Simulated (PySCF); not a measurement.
Structure with atom numbers: `[CH3:1][O+:2]([CH3:3])[GaH2-:4][Cl:5]`; H(Xn) means a hydrogen on atom n.

Geometry: PBE0-D3(BJ)/def2-SVP; GIAO shifts from PySCF 2.14.0 with density-fitted response routines, gas phase, non-relativistic, averaged over equivalent atoms.

At PBE0/6-31G (83 basis functions, 8.2 s wall time on 1 thread of an Arm Neoverse V2, shared host):
```
      atoms  δ (ppm)
      C1/C3     58.6
         O2     -9.7
        Ga4    251.3
        Cl5    -78.4
     H(Ga4)     5.63
H(C1)/H(C3)     3.66
```

Shifts are taken against calculated references (same method and geometry level): $^{13}$C (σref 199.54) and $^{1}$H (σref 32.61) against TMS; $^{17}$O (σref 318.49) against H2O; $^{71}$Ga (σref 2042.49) vs GaH4-; $^{35}$Cl (σref 931.27) against HCl.

What do these become at KT2/pcSseg-1?

Answers


| atoms | δ at KT2/pcSseg-1 | change |
| --- | --- | --- |
| C1/C3 | 62.9 | +4.3 |
| O2 | 19.3 | +29.0 |
| Ga4 | 314.7 | +63.4 |
| Cl5 | -13.2 | +65.2 |
| H(Ga4) | 5.17 | -0.46 |
| H(C1)/H(C3) | 3.58 | -0.08 |

Scale: $^{13}$C (σref 183.22) and $^{1}$H (σref 31.18) vs TMS; H2O for $^{17}$O (σref 330.66); GaH4- for $^{71}$Ga (σref 1713.61); $^{35}$Cl (σref 942.74) vs HCl (reference shieldings calculated alike).

The largest change is at Cl5 (chlorine bonded to Ga). Cost: 156 basis functions, 33 s wall time on 1 thread of an Intel Xeon Platinum 8259CL, shared host.

Relativistic effects, spin–orbit coupling among them, are left out; they matter for Ga and for the light atoms bonded to it. Experimental scales use liquid or dissolved standards, which lie at an offset from isolated H2O (liquid H2O: subtract about 36 ppm).
